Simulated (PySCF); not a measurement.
O$_{3}$Re, charge +1, singlet, at a GFN2-xTB geometry (such geometries of metal compounds can be far from the true shape) (the multiplicity is a formal guess) (core potentials on Re).

The PySCF input:
```python
from pyscf import gto, scf, dft

mol = gto.Mole()
mol.atom = '''
    Re    0.09410804   -0.07891784   -0.12125114
    O    -1.30913754   -0.85427840    0.30762000
    O    -0.42814776    1.44831601   -0.50727999
    O     0.85502242    0.14581715    1.33638946
'''
mol.basis = 'def2-tzvpp'
mol.ecp = {'Re': 'def2-tzvpp'}
mol.charge = 1
mol.verbose = 5
mol.build()

mf = dft.RKS(mol)
mf.xc = 'lda,vwn'
mf = mf.density_fit(auxbasis='def2-universal-jkfit')
mf.kernel()
mf.analyze()
```

**Question.** What does this run give for the total energy, HOMO energy, nuclear repulsion energy, number of basis functions, HOMO-LUMO gap?

**Answer.** 
- total energy: -302.1048 Eh
- HOMO energy: -15.16 eV
- nuclear repulsion energy: 153.9196 Eh
- number of basis functions: 149
- HOMO-LUMO gap: 2.20 eV
